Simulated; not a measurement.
Consider the redistribution: `SB[SiH2][SbH2]` + `BCN=C` → `C=N[SiH2][SbH2]` + `BCBS`.

Gas-phase electronic energies from the program, PBE0-D4/def2-TZVP geometries. CCSD(T)/CBS is the MP2 limit (def2-TZVPP, def2-QZVPP) plus CCSD(T) − MP2 in def2-TZVPP, frozen cores. Functionals use def2-TZVPP. B3LYP here is the variant with VWN-RPA as its local correlation; programs differ in this. def2 core potentials past Kr. For Sb outer-core shells are correlated without core-valence functions, which leaves a few kJ/mol of doubt a bond. One conformer a species, not always the lowest.

`SB[SiH2][SbH2]`:

```xyz
10

S    -0.219   -2.230    0.989
B    -0.038   -0.474    1.074
Si    1.166    0.440   -0.221
Sb   -0.381    1.438   -2.037
H    -1.177   -2.412    1.917
H    -0.690    0.154    1.852
H     2.136   -0.451   -0.916
H     1.912    1.582    0.378
H    -1.482    1.995   -0.854
H    -1.226   -0.041   -2.182
```

`BCN=C`:

Z-matrix (Å, degrees):
```
C
N 1 1.437
B 1 1.553 2 116.1
H 1 1.107 2 108.4 3 113.2
H 1 1.105 2 113.7 3 -130.9
C 2 1.257 1 118.3 3 120.4
H 3 1.197 1 117.9 2 -174.2
H 3 1.194 1 121.9 2 8.2
H 6 1.100 2 123.3 1 1.3
H 6 1.089 2 119.4 1 -178.7
```

`C=N[SiH2][SbH2]`:

Z-matrix (Å, degrees):
```
Si
N 1 1.743
Sb 1 2.586 2 117.6
H 1 1.486 2 107.0 3 -121.8
H 1 1.486 2 107.0 3 121.9
C 2 1.256 1 126.8 3 -0.2
H 3 1.710 1 91.3 2 -46.0
H 3 1.710 1 91.3 2 45.3
H 6 1.096 2 120.0 1 -180.0
H 6 1.101 2 124.2 1 0.0
```

`BCBS`:

Z-matrix (Å, degrees):
```
C
B 1 1.565
B 1 1.551 2 104.4
H 1 1.091 2 112.7 3 123.9
H 1 1.098 2 105.3 3 -114.3
S 2 1.778 1 124.7 3 -101.6
H 2 1.195 1 121.6 3 75.9
H 3 1.197 1 120.9 2 105.3
H 3 1.197 1 120.3 2 -72.1
H 6 1.346 2 98.9 1 -1.3
```

```csv
level,ΔE (kcal/mol)
PBE-D4,-24.0
B3LYP-D4,-26.8
r2SCAN,-26.7
B3LYP,-26.3
MP2/def2-TZVPP,-29.2
CCSD/def2-TZVPP,-27.1
SCS-MP2/def2-QZVPP,-28.8
MP2/CBS(def2),-29.7
```

**Question.** What does CCSD(T)/CBS give? (An estimate is asked.)

**Answer.** Computed: -27.3 kcal/mol. The listed levels differ from it by 3.3, 0.5, 0.6, 1.0, -1.9, 0.2, -1.5, -2.4 kcal/mol.

Largest T1 diagnostic among the species: 0.015.

From PBE to PBE0 (25 % exact exchange), in def2-TZVPP and without D4, ΔE moves by −1.2 kcal/mol.

CCSD(T)/CBS has its own doubt, a few kJ/mol and more with outer-core shells, so smaller differences from it don't rank the levels.

Wall times of runs on species here (10 atoms): PBE-D4/def2-TZVPP single point (4 runs), 2 to 10 s each; PBE0-D4/def2-TZVPP single point (4 runs), 2.3 to 9.6 s each; B3LYP-D4/def2-TZVPP single point (4 runs), 3.8 to 13 s each; PBE0-D4/def2-TZVP relaxation (4 runs), 23 s to 5.3 min each; CCSD(T)/def2-TZVPP single point (4 runs), 77 s to 3.2 min each; PBE0-D4/def2-TZVP vibrational analysis (3 runs), 2.1 to 5.5 min each. They ran on 2 to 4 threads of various Arm Neoverse and Intel Xeon processors. The hosts were shared, and the program was a development build.
